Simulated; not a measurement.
Results of a calculation; reference values are marked as such.
Task: Coulomb parameter of the 6d shell of neutral hassium in the model configuration [Rn] 5f14 6d4.5 7s2 7p1.5, as a second difference U = [E(n + 0.5) + E(n - 0.5) - 2 E(n)] / (0.5)^2 with all orbitals relaxed. "Bare": the charge of the atom changes with n. "Screened": the 7p shell takes up the change at fixed total charge, which measures U(6d,6d) + U(7p,7p) - 2 U(6d,7p). Level of theory: scalar-relativistic Kohn-Sham, SCAN, spin-unpolarised, spherical densities, finite nucleus; meta-GGA in the generalised Kohn-Sham scheme; Fermi nuclear charge, rms radius 5.97 fm (estimated from 0.836 A^(1/3) + 0.57 fm) (a radial shooting solver on a logarithmic mesh with Libxc functionals). Estimate both.

Result: U(bare) = 8.318 eV, U(screened by 7p) = 1.773 eV, against the Slater integral F0(6d,6d) = 12.705 eV with frozen orbitals. The step up makes a negative ion, whose loosely bound charge lowers the bare value.

Run times: 5 timed runs behind this took 0.28 to 0.32 s of wall time each (median 0.3 s), on one thread (processor not recorded).
